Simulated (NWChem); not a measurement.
```
              SMILES   formula       geometry optimised at
-  -----------------  --------  --------------------------
A      C[O][AlH][Br]  CH4AlBrO               PBE0/def2-SVP
B            NB(Cl)C   CH5BClN  B3LYP/6-31G* (spherical d)
C  [SiH3][Si@H](O)Cl  Si2H5OCl         PBE-D3(BJ)/def2-SVP
D           OCB1OCO1   C2H5BO3               PBE0/def2-SVP
```

Rank by dipole moment, lowest first, as NWChem gives it at PBE0/aug-cc-pVDZ. Flexible species stand in one conformer each, which need not be the lowest.

A (1.02 D), C (1.46 D), D (2.02 D), B (2.70 D)
